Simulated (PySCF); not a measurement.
# SMILES Fc1cc2sccc2s1, C6H3FS2

Geometry:
```json
{"atom": "F1", "x (Å)": "3.581", "y (Å)": "0.461", "z (Å)": "0.335"}
{"atom": "C2", "x (Å)": "2.285", "y (Å)": "0.290", "z (Å)": "0.177"}
{"atom": "C3", "x (Å)": "1.676", "y (Å)": "-0.429", "z (Å)": "-0.808"}
{"atom": "C4", "x (Å)": "0.262", "y (Å)": "-0.369", "z (Å)": "-0.630"}
{"atom": "S5", "x (Å)": "-1.098", "y (Å)": "-1.019", "z (Å)": "-1.468"}
{"atom": "C6", "x (Å)": "-2.193", "y (Å)": "-0.283", "z (Å)": "-0.347"}
{"atom": "C7", "x (Å)": "-1.561", "y (Å)": "0.434", "z (Å)": "0.634"}
{"atom": "C8", "x (Å)": "-0.150", "y (Å)": "0.381", "z (Å)": "0.467"}
{"atom": "S9", "x (Å)": "1.206", "y (Å)": "1.044", "z (Å)": "1.322"}
{"atom": "H10", "x (Å)": "2.218", "y (Å)": "-0.956", "z (Å)": "-1.593"}
{"atom": "H11", "x (Å)": "-3.266", "y (Å)": "-0.424", "z (Å)": "-0.479"}
{"atom": "H12", "x (Å)": "-2.085", "y (Å)": "0.968", "z (Å)": "1.429"}
```

Computed with UKS PBE0/def2-SV(P) four-point reorganisation energy, gas phase in PySCF. Geometry: PBE0/def2-SV(P).

(1) What is the inner reorganisation energy for hole transfer, with the ionisation energy?

Answers

(1) λ = 0.239 (surface of the oxidised species) + 0.239 (surface of the starting species) = 0.478 eV. The ionisation energy is 8.15 eV vertical and 7.91 eV adiabatic without zero-point energy; at the relaxed geometry of the oxidised species the two energies differ by 7.67 eV. Largest bond changes: C2–C3 1.362 → 1.407 Å, C3–C4 1.426 → 1.382 Å, C8–C4 1.392 → 1.431 Å, C7–C8 1.422 → 1.384 Å, C6–C7 1.369 → 1.406 Å. ⟨S²⟩ of the relaxed oxidised species 0.767.

Run time: the PySCF run behind this (12 atoms in its input) took 31 s of wall time on one thread of Arm Neoverse N1, with a peak memory of 0.63 GiB. The host was shared with other jobs.
